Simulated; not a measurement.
Reactions of CH8GeOSi (`C[SiH2][O][GeH3]`).

Isolated molecules relaxed with PBE0-D4/def2-TZVP; ΔE leaves out vibrations. CCSD(T)/CBS adds triple-zeta CCSD(T) − MP2 to the extrapolated MP2 energy (def2 sets, frozen cores). This one scheme is used for every species. Functionals use def2-TZVPP. For Br, Ge, Mg outer-core shells are correlated without core-valence functions, which leaves a few kJ/mol of doubt a bond. Scalar relativity is left out up to krypton. One conformer a species, not always the lowest.

```json
{"reaction": "`C[SiH2][O][GeH3]` + `CCSC` → `CCS[SiH2]C` + `C[O][GeH3]`", "B2PLYP (eV)": "1.05", "CCSD/CBS(def2) (eV)": "1.08"}
{"reaction": "`C[SiH2][O][GeH3]` + `BC(=C)O` → `BC(=C)[O][GeH3]` + `C[SiH2]O`", "B2PLYP (eV)": "0.22", "CCSD/CBS(def2) (eV)": "0.22"}
{"reaction": "`C[SiH2][O][GeH3]` + `BCCBr` → `[GeH3][CH2]CBr` + `BO[SiH2]C`", "B2PLYP (eV)": "-0.91", "CCSD/CBS(def2) (eV)": "-0.90"}
{"reaction": "`C[SiH2][O][GeH3]` + `BN[SiH3]` → `BN([SiH3])[SiH2]C` + `[OH][GeH3]`", "B2PLYP (eV)": "0.71", "CCSD/CBS(def2) (eV)": "0.67"}
{"reaction": "`C[SiH2][O][GeH3]` + `CN[SiH3]` → `C[SiH2]N(C)[SiH3]` + `[OH][GeH3]`", "B2PLYP (eV)": "0.59", "CCSD/CBS(def2) (eV)": "0.56"}
{"reaction": "`C[SiH2][O][GeH3]` + `[OH][MgH]` → `[SiH3][O][GeH3]` + `C[O][MgH]`", "B2PLYP (eV)": "1.06", "CCSD/CBS(def2) (eV)": "1.12"}
{"reaction": "`C[SiH2][O][GeH3]` + H–F → `[F][GeH3]` + `C[SiH2]O`", "B2PLYP (eV)": "-0.22", "CCSD/CBS(def2) (eV)": "-0.12"}
```

Question: Give the CCSD(T)/CBS values in the same order. (An estimate is asked.)

Answer: the program gave: 1.05, 0.20, -0.92, 0.63, 0.52, 1.14, -0.11 eV.

Largest T1 diagnostic: 0.013, for `BC(=C)[O][GeH3]`.

Wall-clock times of runs on species here (2 to 16 atoms): PBE0-D4/def2-TZVPP single point (20 runs), 0.15 to 15 s each on 2 to 4 threads, plus one NVIDIA H100 GPU for 3 of the runs; PBE0-D4/def2-TZVP vibrational analysis (16 runs), 1.2 s to 6.5 min each on 2 to 4 threads, plus one NVIDIA H100 GPU for 2 of the runs. They ran on various AMD EPYC, Arm Neoverse and Intel Xeon processors (where recorded). Some hosts and some GPUs were shared with other jobs. The program was a development build.
